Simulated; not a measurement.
Reactions of CH$_{6}$O$_{2}$Si$_{2}$ (`O[SiH2][SiH]1CO1`).

Isolated molecules relaxed with PBE0-D4/def2-TZVP; ΔE leaves out vibrations. CCSD(T)/CBS adds triple-zeta CCSD(T) − MP2 to the extrapolated MP2 energy (def2 sets, frozen cores). This one scheme is used for every species. def2 core potentials past Kr. For Ga, I, Sn, Te outer-core shells are correlated without core-valence functions, which leaves a few kJ/mol of doubt a bond. Scalar relativity is left out up to krypton. Each species was taken in one conformer, which may not be the lowest.

(1) Order these by ΔE at CCSD(T)/CBS, lowest first. (An estimate is asked.)
A. `O[SiH2][SiH]1CO1` + CH₄ → `C[SiH]1CO1` + `O[SiH3]`
B. `O[SiH2][SiH]1CO1` + `O[Si](F)(F)F` → `O[SiH2][Si](O)(F)F` + `F[SiH]1CO1`
C. `O[SiH2][SiH]1CO1` + `FC([SiH3])Cl` → `O[SiH2]C([SiH3])Cl` + `F[SiH]1CO1`
D. `O[SiH2][SiH]1CO1` + `CC1[SiH2][SiH2]1` → `[SiH3][SiH]1CO1` + `CC1(O)[SiH2][SiH2]1`
E. `O[SiH2][SiH]1CO1` + `[SnH4]` → `[SnH3][SiH]1CO1` + `O[SiH3]`
F. `O[SiH2][SiH]1CO1` + `CN[SiH](C)O` → `C[SiH](O)N[SiH2]O` + `C[SiH]1CO1`
G. `O[SiH2][SiH]1CO1` + `[TeH]CI` → `O[SiH2]C[TeH]` + `I[SiH]1CO1`
H. `O[SiH2][SiH]1CO1` + `[OH][Ga]([F])[Cl]` → `Cl[SiH2][SiH]1CO1` + `[OH][Ga]([OH])[F]`

Largest T1 diagnostic: 0.015, for `[SiH3][SiH]1CO1`.

Answers

(1) C (-61.1 kcal/mol), F (-41.9 kcal/mol), G (-38.4 kcal/mol), E (-7.8 kcal/mol), A (-1.1 kcal/mol), B (+5.7 kcal/mol), H (+10.8 kcal/mol), D (+44.5 kcal/mol).

Wall times of runs on species here (5 to 15 atoms): PBE0-D4/def2-TZVP relaxation (22 runs), 0.85 s to 2.6 min each on 2 to 4 threads, plus one NVIDIA H100 GPU for one of the runs; PBE0-D4/def2-TZVP vibrational analysis (15 runs), 1.7 s to 3.7 min each on 2 to 4 threads. They ran on various AMD EPYC, Arm Neoverse and Intel Xeon processors (where recorded). Some hosts and some GPUs were shared, so the times are rough. The program was a development build.
